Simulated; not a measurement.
Isolated molecules relaxed with PBE0-D4/def2-TZVP; ΔE leaves out vibrations. CCSD(T)/CBS is the MP2 limit (def2-TZVPP, def2-QZVPP) plus CCSD(T) − MP2 in def2-TZVPP, frozen cores. This one scheme is used for every species. Functionals use def2-TZVPP. Each species was taken in one conformer, which may not be the lowest.

Reaction (formal exchange of groups at a B–F bond): `CB(F)CCl` + `C=S` → `CB(C=S)CCl` + H–F

`CB(F)CCl`:

```xyz
10

C     0.307   -0.846   -1.073
B     0.394   -0.243    0.359
F     1.380   -0.621    1.169
C    -0.628    0.813    0.937
Cl    0.033    2.355    0.287
H    -0.294   -1.764   -1.018
H     1.283   -1.130   -1.468
H    -0.195   -0.182   -1.779
H    -0.633    0.896    2.023
H    -1.647    0.723    0.563
```

`C=S`:

Cartesian coordinates in Å:
```
C -0.017 -0.020 -0.106
S 0.229 0.273 1.447
H 0.411 0.606 -0.890
H -0.623 -0.859 -0.450
```

`CB(C=S)CCl`:

Z-matrix (Å, degrees):
```
C
B 1 1.565
H 1 1.093 2 111.7
H 1 1.091 2 114.5 3 -125.1
H 1 1.098 2 107.0 3 116.6
C 2 1.548 1 120.7 3 153.1
C 2 1.576 1 121.0 3 -28.6
S 6 1.619 2 110.1 1 92.4
H 6 1.091 2 128.2 1 -84.0
Cl 7 1.806 2 97.9 1 91.1
H 7 1.089 2 116.0 1 -22.1
H 7 1.088 2 116.4 1 -154.9
```

H–F:

Z-matrix (Å, degrees):
```
F
H 1 0.920
```

| species | ωB97X-V energy (Eh) |
| --- | --- |
| `CB(F)CCl` | -664.15552 |
| `C=S` | -437.41275 |
| `CB(C=S)CCl` | -1001.06451 |
| H–F | -100.45411 |

Q: Work out ΔE.

A: ΔE = (-1001.06451) + (-100.45411) − (-664.15552) − (-437.41275) = 0.04965 Eh = +130.4 kJ/mol. CCSD(T)/CBS gives +118.2 kJ/mol.

Largest T1 diagnostic among the species: 0.016.

The D4 term adds −14.0 kJ/mol with B3LYP and −8.0 kJ/mol with PBE0; it sums over pairs of atoms, weighted by their polarisabilities, and B3LYP, whose exchange is more repulsive, gets the larger term. In def2-TZVPP, CCSD(T) changes the Hartree–Fock value by −32.1 kJ/mol (the triples alone add −6.0 kJ/mol) and MP2 changes it by −40.7 kJ/mol. From PBE to PBE0 (25 % exact exchange), in def2-TZVPP and without D4, ΔE moves by +4.0 kJ/mol.

B3LYP here is the variant with VWN-RPA as its local correlation; programs differ in this.

Wall-clock times of runs on species here (2 to 12 atoms): PBE0-D4/def2-TZVPP single point (4 runs), 0.15 to 4.8 s each on 2 to 4 threads; wB97X-V/def2-TZVPP single point (4 runs), 0.4 to 11 s each on 2 to 4 threads; CCSD(T)/def2-QZVPP single point (2 runs), 0.75 to 19 s each on 2 threads; PBE0-D4/def2-TZVP relaxation (4 runs), 0.76 s to 3.1 min each on 2 to 4 threads; MP2/def2-QZVPP single point (2 runs), 15 to 40 s each on 4 threads; CCSD(T)/def2-TZVPP single point (4 runs), 0.25 s to 6.1 min each on 2 to 4 threads. They ran on Arm Neoverse V1 or Arm Neoverse V2 (where recorded). Some hosts were shared with other jobs. The program was a development build.
